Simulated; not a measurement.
Reaction (formal exchange of groups at a Ga–C bond): `C=[C](F)[GaH2]` + `CCF` → `[CH3][GaH2]` + `C=C(F)CF`

Calculated with an electronic-structure code (gas phase, PBE0-D4/def2-TZVP geometries, no zero-point term in ΔE). CCSD(T)/CBS is the MP2 limit (def2-TZVPP, def2-QZVPP) plus CCSD(T) − MP2 in def2-TZVPP, frozen cores. Functionals use def2-TZVPP. B3LYP here is the variant with VWN-RPA as its local correlation; programs differ in this. HSE06 is defined as in plane-wave codes. For Ga outer-core shells are correlated without core-valence functions, which leaves a few kJ/mol of doubt a bond. Scalar relativity is left out up to krypton. One conformer a species, not always the lowest.

`C=[C](F)[GaH2]`:

Z-matrix (Å, degrees):
```
C
C 1 1.328
H 1 1.082 2 119.4
H 1 1.086 2 122.0 3 -180.0
F 2 1.355 1 118.0 3 180.0
Ga 2 1.966 1 124.3 3 0.0
H 6 1.566 2 115.9 1 0.0
H 6 1.562 2 120.4 1 -180.0
```

`CCF`:

```xyz
8

C    -0.613    0.345    0.313
C     0.605   -0.348   -0.232
F     0.635   -0.243   -1.614
H    -0.632    0.260    1.402
H    -1.524   -0.106   -0.084
H    -0.605    1.405    0.051
H     0.606   -1.414    0.015
H     1.528    0.100    0.150
```

`[CH3][GaH2]`:

Cartesian coordinates in Å:
```
C -0.543 0.217 -0.691
Ga 0.659 -0.235 0.798
H -1.566 -0.060 -0.415
H -0.537 1.283 -0.922
H -0.292 -0.349 -1.590
H 1.126 -1.723 1.012
H 1.152 0.868 1.807
```

`C=C(F)CF`:

Cartesian coordinates in Å:
```
C -0.626 0.178 -1.249
C -0.368 -0.358 -0.076
F -1.040 -1.429 0.377
C 0.646 0.068 0.930
F 1.344 1.161 0.488
H -0.060 1.039 -1.573
H -1.395 -0.231 -1.890
H 0.150 0.321 1.874
H 1.350 -0.750 1.118
```

```tsv
level	ΔE (kcal/mol)	difference from CCSD(T)/CBS
PBE0-D4	-0.6	-1.0
B3LYP-D4	0.5	0.1
B2PLYP	0.4	0.0
revPBE	0.6	0.2
r2SCAN	-0.5	-0.9
HSE06	-0.6	-1.0
CAM-B3LYP	-0.1	-0.5
HF/def2-TZVPP	0.2	-0.2
MP2/def2-TZVPP	-0.1	-0.5
MP2/CBS(def2)	0.1	-0.3
CCSD(T)/CBS	0.4	0
```

Largest T1 diagnostic among the species: 0.013.

From BLYP to BHLYP (50 % exact exchange), in def2-TZVPP and without D4, ΔE moves by −1.3 kcal/mol. Leaving LDA and LC-ωPBE aside and taking each functional with its dispersion term where it has one, the values, not all of them listed here, spread over 2.2 kcal/mol, from r2SCAN0-D4 to BLYP-D4. LDA lies −1.8 kcal/mol from PBE without D4.

CCSD(T)/CBS has its own doubt, a few kJ/mol and more with outer-core shells, so smaller differences from it don't rank the levels.

Wall times of runs on species here (7 to 9 atoms): BLYP-D4/def2-TZVPP single point (4 runs), 1.2 to 2.5 s each; PBE0-D4/def2-TZVPP single point (4 runs), 1.6 to 3 s each; B3LYP-D4/def2-TZVPP single point (4 runs), 2 to 4.7 s each; MP2/def2-QZVPP single point (4 runs), 9 to 24 s each; PBE0-D4/def2-TZVP relaxation (4 runs), 9.5 to 28 s each; PBE0-D4/def2-TZVP vibrational analysis (4 runs), 30 s to 2.2 min each. They ran on 2 threads of Arm Neoverse V2 (where recorded). Some hosts were shared, and the program was a development build.
